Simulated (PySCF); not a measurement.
Members of one series of related molecules.

All values: CAM-B3LYP/def2-SVPD (PySCF) at PBE0-D3(BJ)/def2-SVP geometries, gas phase, one conformer each. Core orbitals are frozen in the response; Δα² is half the sum of the squared differences of the principal polarisabilities.

Question: Rank by HOMO energy, lowest first.
A. `C=C(O[SiH3])c1cccs1`
B. `C=C(O[SiH3])OC(F)F`
C. `C=C(O[SiH3])C(Cl)(Cl)Cl`
D. `C=C(O[SiH3])c1ccccn1`

Answer: C (-8.93 eV), B (-8.37 eV), D (-7.83 eV), A (-7.42 eV).

Question: Rank by dipole moment, lowest first.
A. `[CH2:1]=[C:2]([O:3][SiH3:4])[O:5][CH:6]([F:7])[F:8]` with C1–C2–O3–Si4 -169°, C1–C2–O5–C6 24°, C2–O5–C6–F7 160°
B. `[CH2:1]=[C:2]([O:3][SiH3:4])[C:5]([Cl:6])([Cl:7])[Cl:8]` with C1–C2–O3–Si4 3°
C. `[CH2:1]=[C:2]([O:3][SiH3:4])[c:5]1[cH:6][cH:7][cH:8][s:9]1` with C1–C2–O3–Si4 0°, C1–C2–C5–C6 2°

Answer: C (0.55 D), A (1.53 D), B (2.64 D).

Question: Rank by polarisability anisotropy Δα, highest first.
A. `[CH2:1]=[C:2]([O:3][SiH3:4])[c:5]1[cH:6][cH:7][cH:8][cH:9][n:10]1` with C1–C2–O3–Si4 1°, C1–C2–C5–C6 -179°
B. `[CH2:1]=[C:2]([O:3][SiH3:4])[c:5]1[cH:6][cH:7][cH:8][s:9]1` with C1–C2–O3–Si4 0°, C1–C2–C5–C6 2°
C. `[CH2:1]=[C:2]([O:3][SiH3:4])[O:5][CH:6]([F:7])[F:8]` with C1–C2–O3–Si4 -169°, C1–C2–O5–C6 24°, C2–O5–C6–F7 160°
D. `[CH2:1]=[C:2]([O:3][SiH3:4])[C:5]([Cl:6])([Cl:7])[Cl:8]` with C1–C2–O3–Si4 3°

Answer: A (10.86 Å³), B (10.22 Å³), C (3.75 Å³), D (2.50 Å³).

All values together:

```
                 SMILES     formula  μ (D)  HOMO (eV)  LUMO (eV)  α (Å³)  Δα (Å³)  electrons  α per electron (Å³)  ΔSCF removal energy (eV)
   C=C(O[SiH3])c1ccccn1    C7H9NOSi   1.53      -7.83      -0.24   17.81    10.86         80                0.223                      8.39
     C=C(O[SiH3])OC(F)F  C3H6F2O2Si   1.53      -8.37       0.87   11.01     3.75         72                0.153                      9.18
C=C(O[SiH3])C(Cl)(Cl)Cl  C3H5Cl3OSi   2.64      -8.93       0.12   15.89     2.50         96                0.166                      9.58
    C=C(O[SiH3])c1cccs1    C6H8OSSi   0.55      -7.42      -0.16   17.90    10.22         82                0.218                      7.97
```

Conformers: `[CH2:1]=[C:2]([O:3][SiH3:4])[c:5]1[cH:6][cH:7][cH:8][cH:9][n:10]1` with C1–C2–O3–Si4 1°, C1–C2–C5–C6 -179°; `[CH2:1]=[C:2]([O:3][SiH3:4])[O:5][CH:6]([F:7])[F:8]` with C1–C2–O3–Si4 -169°, C1–C2–O5–C6 24°, C2–O5–C6–F7 160°; `[CH2:1]=[C:2]([O:3][SiH3:4])[C:5]([Cl:6])([Cl:7])[Cl:8]` with C1–C2–O3–Si4 3°; `[CH2:1]=[C:2]([O:3][SiH3:4])[c:5]1[cH:6][cH:7][cH:8][s:9]1` with C1–C2–O3–Si4 0°, C1–C2–C5–C6 2°.

Timing: 4 timed runs behind this (TDDFT CAM-B3LYP/def2-SVPD; inputs of 13 to 19 atoms) needed 4.1 to 17 min of wall time each, on one thread of Intel Xeon at 2.5 GHz. The hosts were shared with other jobs.
